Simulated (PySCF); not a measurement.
**Broadened absorption spectrum of C6H8S2**

Compound: C6H8S2.
Bonds: C1–C2 (triple), C2–C3, C3–S4, S4–C5, C5–C6, C6–C7, C7–S8, C3–S8. Hydrogens: H9 on C1; H10 on C3; H11, H12 on C5; H13, H14 on C6; H15, H16 on C7.

Method: PySCF 2.14.0, density-fitted response routines, TDDFT CAM-B3LYP/def2-SVPD, vertical, gas phase, core orbitals frozen in the response. Geometry: GFN2-xTB, one conformer, isolated molecule.

Computed states:

```
state  E (eV)       f
   S1    4.90  0.0048
   S2    5.27  0.0096
   S3    5.63  0.0008
   S4    5.91   0.013
   S5    6.14   0.010
   S6    6.23   0.013
   S7    6.32  0.0036
   S8    6.57   0.051
```

Broadening: Gaussians 0.4 eV wide at half height, area fixed by f = 4.319×10⁻⁹ ∫ε dν̃. The width is an assumption, not a result. The curve ends short of the highest state used, and states not computed would add to its high-energy end.

(1) What does the envelope look like, and where are its maxima?

(2) Coming from long wavelengths, where does ε first pass 100 L mol⁻¹ cm⁻¹?

(3) Does any computed singlet lie in the visible range?

(4) On this curve, what absorbance would a 10⁻⁴ mol/L sample give at 254 nm over a 1 cm path?

Answers

(1) 
```
E (eV)  ε (L mol⁻¹ cm⁻¹)
  4.30                 1
  4.34                 1
  4.38                 3
  4.42                 6
  4.46                11
  4.50                20
  4.53                29
  4.57                48
  4.61                74
  4.65               108
  4.69               149
  4.73               197
  4.77               246
  4.81               294
  4.84               327
  4.88               365
  4.92               397
  4.96               425
  5.00               454
  5.04               488
  5.08               529
  5.12               577
  5.15               613
  5.19               654
  5.23               680
  5.27               682
  5.31               657
  5.35               606
  5.39               538
  5.43               462
  5.46               408
  5.50               350
  5.54               316
  5.58               314
  5.62               348
  5.66               418
  5.70               521
  5.74               652
  5.77               763
  5.81               920
  5.85              1081
  5.89              1239
  5.93              1389
  5.97              1531
```

Maxima: 236 nm (5.25 eV), ε about 680, made up of S2 (94%) (ε in L mol⁻¹ cm⁻¹; maxima over ε = 5, shares over 10%). At its high-energy end, 5.97 eV, the curve is still rising (ε about 1500, from S4, S5 and S6).

(2) At about 267 nm (4.64 eV), 0.26 eV below S1.

(3) No computed singlet lies in the visible range (380 to 750 nm); the lowest, at 253 nm, stands 1.64 eV above its violet end (3.26 eV).

(4) 254 nm is 4.881 eV, where ε is about 370 L mol⁻¹ cm⁻¹, so A = ε c l ≈ 0.037 (Beer–Lambert, with the gas-phase spectrum and the assumed width).

Timing: the TDDFT CAM-B3LYP/def2-SVPD run behind this (16 atoms in its input) took 1.7 min of wall time on one thread of Arm Neoverse V1, with a peak memory of 1 GiB. The host was shared with other jobs.
